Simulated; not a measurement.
Trial structure: [Hf(OH)4]+ (intended: bonds 4 Hf–O, 4 H–O), all coordinates scaled by 1.25.

```xyz
9

Hf     0.0394    -0.2671    -0.0441
O      1.9318    -0.5485    -1.3859
H      2.6850     0.3917    -1.4150
O      0.5534     0.0152     2.2165
H      0.4359     1.1719     2.5365
O     -0.7715     1.8064    -0.7591
H     -1.3510     1.7306    -1.8170
O     -1.6376    -1.8908    -0.1959
H     -1.8855    -2.4094     0.8640
```
Charge +1, spin multiplicity 2.

Method: PBE0/def2-TZVP with def2 ECPs, unrestricted as run.

After 18 energy evaluations the energy has fallen by 8.64 eV and the stretched bonds have contracted, with all four OH groups still on Hf. Against the start: Newly counted as bonds: O2–H3 (1.21 → 0.97 Å), O4–H5 (1.21 → 0.96 Å), O6–H7 (1.21 → 0.97 Å), O8–H9 (1.21 → 0.96 Å). The end point (C2): minimum.

Final geometry:
Bonds (Å): Hf1–O2 2.032, Hf1–O4 1.881, Hf1–O6 2.032, Hf1–O8 1.881, O2–H3 0.968, O4–H5 0.957, O6–H7 0.968, O8–H9 0.957; angles (°): O2–Hf1–O4 117.1, O2–Hf1–O6 69.5, O2–Hf1–O8 112.1, O4–Hf1–O6 112.1, O4–Hf1–O8 119.2, O6–Hf1–O8 117.1, Hf1–O2–H3 135.8, Hf1–O4–H5 171.7, Hf1–O6–H7 135.8, Hf1–O8–H9 171.7.

At the end point <S²> = 0.77. Spin–orbit coupling is left out, which matters for heavy atoms. The multiplicity was held at 2; other spin states were not compared, and one may lie lower. Bonds are judged by distance (1.2 times the sum of covalent radii, 1.32 for bridging hydrogen, 1.5 where pieces are held stiffly; atoms across a flat four-ring of two O, N, S or halogen bridges, and doubly bridged s-block atoms, are not joined).
